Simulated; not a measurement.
Harmonic frequencies (cm⁻¹) at PBE0-D4/def2-TZVP from the program: 72, 81, 82, 171, 176, 189, 218, 237, 321, 476, 533, 561, 609, 661, 692, 1172, 1180, 1192, 1474, 1489, 1489, 1540, 3037, 3119, 3122, 3573, 3673.

Each molecule was computed in one conformer, which needn't be the lowest.

Which molecule is it?
A. `[NH2][Ta]([NH2])(=[O])[Cl]`
B. `C[O][Ta]([NH2])([F])=[S]`
C. `[CH3][Ta](=[NH])([OH])[Cl]`
D. `[CH3][Ta]([OH])([F])=[S]`

B.

Wall-clock times of runs on species here: PBE0-D4/def2-TZVP vibrational analysis (4 runs), 2.1 to 16 min each. They ran on 2 to 4 threads of AMD EPYC 7R13 or Arm Neoverse V1 (where recorded), plus one NVIDIA H100 GPU for one of the runs. Some shared hosts and GPUs; development build.
